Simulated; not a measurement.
Consider the formal exchange of groups at a B–C bond: `CBC#CCC` + `CC(F)S` → `CBC(F)S` + `CC#CCC`.

Isolated molecules relaxed with PBE0-D4/def2-TZVP; ΔE leaves out vibrations. CCSD(T)/CBS is the MP2 limit (def2-TZVPP, def2-QZVPP) plus CCSD(T) − MP2 in def2-TZVPP, frozen cores. DFT in def2-TZVPP. Each species was taken in one conformer, which may not be the lowest. Close contacts that the SMILES don't draw, and that count in the energies: S···B 2.17 Å in `CBC(F)S`.

| level | ΔE (kJ/mol) |
| --- | --- |
| ωB97X-V | 45.7 |
| PBE0 | 37.7 |
| HF/def2-QZVPP | 74.8 |
| CCSD/CBS(def2) | 50.1 |

What does CCSD(T)/CBS give? (Estimate.)

Computed: +46.1 kJ/mol. The listed levels differ from it by -0.4, -8.4, 28.7, 4.0 kJ/mol.

Largest T1 diagnostic among the species: 0.012.

The D4 term adds −3.7 kJ/mol with B3LYP and −1.9 kJ/mol with PBE0; it sums over pairs of atoms, weighted by their polarisabilities, and B3LYP, whose exchange is more repulsive, gets the larger term. In def2-TZVPP, CCSD(T) changes the Hartree–Fock value by −29.2 kJ/mol (the triples alone add −4.0 kJ/mol) and MP2 changes it by −32.7 kJ/mol.

B3LYP here is the variant with VWN-RPA as its local correlation; programs differ in this.

CCSD(T)/CBS has its own doubt, a few kJ/mol and more with outer-core shells, so smaller differences from it don't rank the levels.

Wall-clock times of runs on species here (9 to 15 atoms): PBE0-D4/def2-TZVPP single point (4 runs), 2.1 to 17 s each; PBE0-D4/def2-TZVP vibrational analysis (2 runs), 2.7 to 4.3 min each. They ran on 2 to 4 threads of various Arm Neoverse and Intel Xeon processors. The hosts were shared, so the times are rough. The program was a development build.
